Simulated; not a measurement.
Results of a calculation; reference values are marked as such.
All-electron atom: the rhenium ion Re2+ in [Xe] 4f14 5d5 (the NIST ground configuration). Level of theory: non-relativistic Kohn-Sham, PBE, spin-polarised, spherical densities, point nucleus; open shells are filled with parallel spins first (spin-orbit coupling, left out, can overturn this in heavy ions); relativity is left out, which matters for an element this heavy (a radial shooting solver on a logarithmic mesh with Libxc functionals).

X-ray form factor f0, the Fourier transform of the density (f0(0) = 73):

sin(theta)/lambda (1/angstrom),f0 (electrons)
0.05,72.232
0.1,70.094
0.15,66.991
0.2,63.385
0.25,59.650
0.3,56.021
0.4,49.488
0.5,43.993
0.6,39.325
0.8,31.647
1,25.668
1.25,20.415
1.5,17.158
2,13.481

Cost: the calculation behind this took 0.2 s on one thread (processor not recorded).
